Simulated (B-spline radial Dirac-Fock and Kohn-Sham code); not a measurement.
How the levels of einsteinium move as electrons are removed

The computed values come from a radial finite-basis atomic code: Dirac-Fock (average of configuration) total-energy differences with a finite nucleus, the Breit interaction including its frequency dependence, and self-energy and vacuum-polarisation corrections. Each ion is free and in its tabulated ground configuration. Correlation and solid-state effects are left out.

Reference: Es⁶⁴⁺, [Ar] 3d10 4s2 4p5, with 1s 142425.2 eV, 2p1/2 29871.8 eV, 3d3/2 8441.6 eV, 3d5/2 8179.5 eV, 4s 5188.8 eV. Shifts from it, in eV (a dash: the subshell is empty, belongs to an open shell averaged over j, or its hole state is left out as unreliable):

| ion | configuration | 1s | 2p1/2 | 3d3/2 | 3d5/2 | 4s |
| --- | --- | --- | --- | --- | --- | --- |
| Es⁶⁵⁺ | [Ar] 3d10 4s2 4p4 | +137.3 | +125.0 | +109.1 | +108.3 | +80.6 |
| Es⁶⁶⁺ | [Ar] 3d10 4s2 4p3 | +275.8 | – | +219.0 | +217.3 | +161.6 |
| Es⁶⁷⁺ | [Ar] 3d10 4s2 4p2 | +415.5 | +377.7 | +329.5 | +327.1 | +243.0 |
| Es⁶⁸⁺ | [Ar] 3d10 4s2 4p1 | +556.4 | +505.6 | +440.8 | +437.5 | +324.9 |
| Es⁶⁹⁺ | [Ar] 3d10 4s2 | +698.5 | +634.5 | +552.8 | +548.7 | +407.2 |
| Es⁷⁰⁺ | [Ar] 3d10 4s1 | +840.4 | +767.1 | +668.7 | +663.6 | +502.1 |
| Es⁷¹⁺ | [Ar] 3d10 | +989.7 | +900.7 | +785.2 | +779.2 | – |
